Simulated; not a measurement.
Input (PBE-QIDH/def2-TZVPD):

Input:
```yaml
crystal:
  periodic: [false, false, false]
  atoms:
    - {symbol: C, position_ang: [-2.40749382, 0.60762864, 0.39750895]}
    - {symbol: C, position_ang: [-1.03145716, 0.14057155, -0.02906301]}
    - {symbol: C, position_ang: [0.04911003, 0.43526672, 1.01927964]}
    - {symbol: C, position_ang: [1.42849429, 0.08156540, 0.61439705]}
    - {symbol: Cl, position_ang: [2.19714696, 1.01010182, -0.60745327]}
    - {symbol: Cl, position_ang: [-1.07336605, -1.65078014, -0.36422628]}
    - {symbol: H, position_ang: [-2.39592804, 1.69032587, 0.54590849]}
    - {symbol: H, position_ang: [-3.15174643, 0.37143327, -0.36155315]}
    - {symbol: H, position_ang: [-2.70597703, 0.13323149, 1.33327430]}
    - {symbol: H, position_ang: [-0.74681142, 0.58626009, -0.98012151]}
    - {symbol: H, position_ang: [-0.19886865, -0.10220012, 1.93792142]}
    - {symbol: H, position_ang: [-0.00774642, 1.50769419, 1.23799819]}
    - {symbol: H, position_ang: [1.87088274, -0.88540728, 0.79238894]}
basis:
  gaussian:
    orbitals: def2-TZVPD
hamiltonian:
  xc: {name: PBE-QIDH}
magnetization: {spin_polarized: true, initial_magnetization: 1}
correlation: {electrons: outside_noble_gas}
```

Output:

```
Functional definition: PBE-QIDH
integrals: 0.95 GiB planned
2016 factors; integrals over basis functions are off by at most 9.5e-4 eV
0.44 GiB of the device are held for the grids
1.84 GiB of device memory are held for the factors and their scratch space
mean field: 3.36 GiB planned
mean field evaluation 1: about -29275.4874 eV, gradient 2.7e1 eV
mean field evaluation 2: about -29275.5764 eV, gradient 2.7e1 eV
mean field evaluation 4: about -29279.4370 eV, gradient 3.4e0 eV
mean field evaluation 8: about -29279.5306 eV, gradient 4.4e-1 eV
mean field evaluation 16: about -29279.5342 eV, gradient 2.1e-3 eV
mean field -29279.53424114 eV, -1076.0030369808 hartree, gradient 4.6e-6 eV, S^2 0.760920; 0 other end points of the search recorded, 0 dependent functions left out
14 core orbitals not correlated
reference -29279.53426445 eV, -1076.0030378374 hartree; 19, 18 occupied and 270, 271 virtual orbitals, 2016 factors
second order -31.47052172 eV of doubles, -0.00000000 eV of singles
Total energy: -29290.02443836 eV, -1076.3885446179 hartree
```
